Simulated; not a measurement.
Values are calculated unless marked as measured or tabulated.
Neutral einsteinium inside a hard spherical wall (all orbitals vanish at R), configuration held at [Rn] 5f11 7s2 and not refilled when levels cross. Level of theory: scalar-relativistic Kohn-Sham, PBE, spin-polarised, spherical densities, point nucleus; open shells are filled with parallel spins first (spin-orbit coupling, left out, can overturn this in heavy ions) (a radial shooting solver on a logarithmic mesh with Libxc functionals). Eigenvalues in eV for spin up, with the zero of energy where the potential of the charges vanishes at infinity; a dash marks a level that is unbound or too diffuse for the functional's potential to be trusted. A positive occupied level is held by the wall or, in an anion where self-interaction has pushed it up, behind a barrier. The pressure on the wall is -dE/dV.

R (bohr),E (hartree),kinetic (hartree),e(6s),e(6p),e(5f),e(7s),"e(7p, empty)","e(6d, empty)",pressure (GPa)
free,-33831.0728,41332.708,-58.885,-25.029,-5.298,-4.073,-0.863,-0.723,0
20,-33831.0728,41332.708,-58.885,-25.029,-5.298,-4.073,-0.861,-0.723,< 0.0001
15,-33831.0728,41332.708,-58.883,-25.028,-5.296,-4.072,-0.836,-0.717,0.000108
6,-33830.9829,41333.232,-56.972,-23.174,-3.410,-1.846,4.062,1.547,5.81
4,-33830.2665,41336.469,-51.618,-18.229,2.118,9.007,22.396,8.861,151
3.5,-33829.4768,41339.980,-47.816,-14.591,6.272,18.629,36.861,14.480,444
3,-33827.5816,41348.157,-40.899,-7.407,14.111,38.383,64.320,25.387,1520
1.5,-33739.5466,41658.718,123.46,202.29,157.81,528.50,634.74,300.66,278000

Time and hardware: 8 timed runs behind this needed 0.44 to 0.57 s of wall time each (median 0.51 s), on one thread (processor not recorded).
